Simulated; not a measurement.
Cu V, 25 electrons, occupied as [Ar] 3d7.

All-electron calculation, non-relativistic Kohn-Sham, SCAN, spin-polarised, spherical densities, point nucleus; open shells are filled with parallel spins first; meta-GGA in the generalised Kohn-Sham scheme. Program: a radial shooting solver on a logarithmic mesh with Libxc functionals.

Energy parts (hartree):
part                       energy
total                 -1636.05930
kinetic                1635.01126
electron-nucleus      -3851.96621
Hartree                 646.22413
exchange-correlation    -65.32848

Orbitals (lengths in bohr, moments of r in powers of bohr; <r^-3> diverges for s and p1/2):
| orbital | occ. | eigenvalue (hartree) | <r^-3> | <1/r> |
|---|---|---|---|---|
| 1s up | 1 | -325.0443 | - | 28.50 |
| 1s down | 1 | -325.0438 | - | 28.50 |
| 2s up | 1 | -41.33577 | - | 6.204 |
| 2s down | 1 | -41.22432 | - | 6.216 |
| 2p up | 3 | -36.48430 | 673.0 | 6.151 |
| 2p down | 3 | -36.40288 | 675.4 | 6.161 |
| 3s up | 1 | -6.85795 | - | 2.002 |
| 3s down | 1 | -6.67120 | - | 1.988 |
| 3p up | 3 | -5.31174 | 90.21 | 1.884 |
| 3p down | 3 | -5.12413 | 88.29 | 1.868 |
| 3d up | 5 | -2.71014 | 10.02 | 1.611 |
| 3d down | 2 | -2.52099 | 9.683 | 1.582 |

The highest occupied level is 3d down at -68.600 eV. The electron density at the nucleus is 1.663e+04 e/bohr^3. Spin moment in Bohr magnetons: 3. The spin density at the nucleus is -0.801 e/bohr^3 (1s -0.032, 2s -2.638, 3s 1.869), a Fermi contact field of -42 T. Virial ratio -V/T = 2.00064. The density falls to 0.001 e/bohr^3 at r = 2.41 bohr.

The run behind this took 0.1 s (wall time) on one thread (processor not recorded).
